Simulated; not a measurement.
CH7FOSi3, SMILES [SiH2]1C[SiH2][Si]1(O)F.

Coordinates come from a ωB97X-D3(BJ)/def2-SVP optimisation. A frequency run showed that this geometry is not a minimum. The structure was generated by enumeration, and PubChem lists no compound with its InChIKey, so it may never have been made. The values are those of a single conformer.

Two levels are set side by side: PBE/def2-SVPD and ωB97X-V/def2-SVPD. Energy differences of separate SCF runs at the same geometry; the states with an electron removed or added have multiplicity 2 and 2. Differences are taken from unrounded values.

| quantity | PBE |
|---|---|
| vertical ionisation energy (eV) | 8.56 |
| vertical singlet–triplet gap (eV) | 3.71 |

Problem. These are the PBE values. What does ωB97X-V give? (The exact figures need the calculation; the answer reports its results.)

Solution. 
```tsv
quantity	ωB97X-V	PBE minus ωB97X-V
vertical ionisation energy (eV)	8.93	-0.37
vertical singlet–triplet gap (eV)	4.31	-0.61
```
